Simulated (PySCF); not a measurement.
**Computed properties of Ga(H)2(OH)(NH3) (GaH6NO), SMILES N.[OH][GaH2] (of its parts, which are bonded in the computed structure), neutral, multiplicity 1**

Ga(H)2(OH)(NH3) (GaH₆NO), SMILES N.[OH][GaH2] (of its parts, which are bonded in the computed structure), neutral, multiplicity 1. The structure is a stationary point at ωB97X-D3(BJ)/def2-SVP. Other conformers were not sampled. All values are computed for the isolated molecule unless a solvent is named; none is compared with measurement here.

**Structure.** The optimised structure has Cs symmetry. All 21 harmonic modes at ωB97X-D3(BJ)/def2-SVP (PySCF) are real, so it is a minimum.

**Vibrations.** The strongest infrared lines (harmonic, unscaled, degenerate partners summed) lie at 1939 cm⁻¹ (386 km/mol, H 98 %), 1176 cm⁻¹ (217 km/mol, H 83 %, N 17 %), 701 cm⁻¹ (206 km/mol, H 93 %). The softest mode is at 48 cm⁻¹ and the zero-point energy is 41.4 kcal/mol.

**Electronic structure.** CAM-B3LYP/def2-TZVPD (PySCF) places the frontier levels at -8.46 and 0.20 eV, a gap of 8.66 eV, and gives a dipole moment of 3.51 D and a mean polarisability of 49.0 bohr³.

**Excitations.** TDDFT-PBE0/def2-SVPD (PySCF) has S1 at 5.79 eV (214 nm, f = 0.005, weak); the most intense of the 10 singlets computed lies at 7.51 eV (f = 0.15). T1 (TDA) is at 5.60 eV. No vertical singlet excitation falls in the visible range (under 3.1 eV).

**NMR.** GIAO shifts at PBE0/pcSseg-1 (PySCF) (non-relativistic, atoms alike by connectivity averaged): ¹H from -0.4 to 4.9 ppm against TMS.
